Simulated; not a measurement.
Correlation energies from several functionals, in hartree. Species: Sn2+ [Kr] 4d10 5s2; Ac3+ [Rn]; Cd2+ [Kr] 4d10; Pd [Kr] 4d10; Lr2+ [Rn] 5f14 7s1. Method: non-relativistic Kohn-Sham, exchange-only LDA, spin-polarised, spherical densities, point nucleus; computed with a radial shooting solver on a logarithmic mesh with Libxc functionals. Every spin shell is full or empty, so the densities are truly spherical. Functionals are evaluated on that one density, not self-consistently.

PW92: Sn2+ -4.6715; Ac3+ -9.1849; Cd2+ -4.4698; Pd -4.3376; Lr2+ -11.004
Wigner: Sn2+ -2.5798; Ac3+ -4.6731; Cd2+ -2.4773; Pd -2.4549; Lr2+ -5.4787
Chachiyo: Sn2+ -4.6109; Ac3+ -9.0893; Cd2+ -4.4109; Pd -4.2783; Lr2+ -10.895
PBE: Sn2+ -2.5945; Ac3+ -5.4232; Cd2+ -2.4879; Pd -2.4092; Lr2+ -6.6277
PBEsol: Sn2+ -2.9371; Ac3+ -6.0635; Cd2+ -2.8132; Pd -2.7306; Lr2+ -7.3744
LYP: Sn2+ -2.4748; Ac3+ -4.7391; Cd2+ -2.3663; Pd -2.3141; Lr2+ -5.6491
P86: Sn2+ -2.9414; Ac3+ -6.0948; Cd2+ -2.8120; Pd -2.7305; Lr2+ -7.4133
AM05: Sn2+ -4.3521; Ac3+ -8.6705; Cd2+ -4.1637; Pd -4.0333; Lr2+ -10.429
TPSS: Sn2+ -2.5971; Ac3+ -5.4207; Cd2+ -2.4896; Pd -2.4110; Lr2+ -6.6224
SCAN: Sn2+ -2.5949; Ac3+ -5.4479; Cd2+ -2.4747; Pd -2.4175; Lr2+ -6.6982
r2SCAN: Sn2+ -2.6104; Ac3+ -5.4692; Cd2+ -2.4879; Pd -2.4311; Lr2+ -6.7014
B95: Sn2+ -3.1769; Ac3+ -6.7817; Cd2+ -3.0298; Pd -2.9180; Lr2+ -8.3078
Tao-Mo: Sn2+ -2.5081; Ac3+ -5.3068; Cd2+ -2.4028; Pd -2.3244; Lr2+ -6.5107

Cost: 5 timed runs behind this needed 0.27 to 0.5 s of wall time each (median 0.29 s), on one thread (processor not recorded).
